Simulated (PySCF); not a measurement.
Work out the structure from these simulated measurements.

Formula: C6H15N.

- Dipole: 1.00 D [PBE0/def2-SVPD]
- Rotational structure: rotational constants A, B, C: 5.214, 1.139, 1.072 GHz [GFN2-xTB]
- Triplet: lowest triplet excitation (Tamm–Dancoff): 5.58 eV [TDA PBE0/def2-SVPD]
- Polarisability: 83.6 au [PBE0/def2-SVPD]
- 13C NMR: chemical shifts (computed TMS as zero) by class: 55.2 (1 C), 43.1 (1 C), 37.8 (1 C), 31.4 (1 C), 25.2 (2 C) ppm [GIAO PBE0/pcSseg-1]
- NMR, other nuclei: isotropic shieldings of nuclei other than C and H, by class: 221 (1 N) ppm [GIAO PBE0/pcSseg-1]

Electronic properties: PySCF, gas phase, density fitting. Levels stand in brackets. NMR shifts are as computed; neighbouring signals can stand in another order in a measured spectrum. One conformer (not necessarily the lowest) at the GFN2-xTB geometry, without solvent, vibrations or thermal averaging. NMR classes are plain means over equivalent atoms (diastereotopic ones count apart unless rotation or inversion swaps them), as if these changed places fast.

Problem. What is the compound? Reason from the data.

Solution. Numbering: `[CH3:1][NH:2][CH2:3][CH2:4][CH:5]([CH3:6])[CH3:7]`. Its formula, C6H15N, gives 0 degrees of unsaturation, so no ring and no π bond. 6 carbons fall into 5 classes; from least to most shielded: sp3 carbon bound to nitrogen [C3] (55.2 ppm), chain CH2 carbon [C4] (43.1 ppm), N-methyl carbon [C1] (37.8 ppm), sp3 CH carbon [C5] (31.4 ppm), methyl carbon [C6/C7] (25.2 ppm, 2 C, up to 4.1 ppm apart in this geometry). The other shieldings belong to: 221 ppm, secondary amine nitrogen [N2]. The optimised geometry has point group C1 and is an asymmetric top. Structure: `CNCCC(C)C` (N-methylisoamylamine). Computed isomers that give other values at the same levels: `CN(C)C(C)(C)C` (13C chemical shifts (computed TMS as zero) by class: 54.2 (1 C), 40.3 (2 C), 27.7 (3 C) ppm); `CCN(CC)CC` (13C chemical shifts (computed TMS as zero) by class: 52.5 (3 C), 16.5 (3 C) ppm); `CCCCCCN` (13C chemical shifts (computed TMS as zero) by class: 47.3 (1 C), 38.7 (1 C), 37.9 (1 C), 32.1 (1 C), 28.8 (1 C), 17.6 (1 C) ppm). The assignments are read from this structure; whether some other isomer fits the data as well wasn't checked.

Conformer computed: `[CH3:1][NH:2][CH2:3][CH2:4][CH:5]([CH3:6])[CH3:7]`: C1–N2–C3–C4 -67°, N2–C3–C4–C5 -171°, C3–C4–C5–C6 -67°.

Wall times with 22 atoms in the input: PBE0/pcSseg-1 NMR shielding (4 runs), 24 to 62 s each; TDDFT PBE0/def2-SVPD, 94 s. They ran on one thread of Arm Neoverse N1 or Arm Neoverse V1 (where recorded). This isn't a like-for-like benchmark. Some hosts were shared with other jobs.
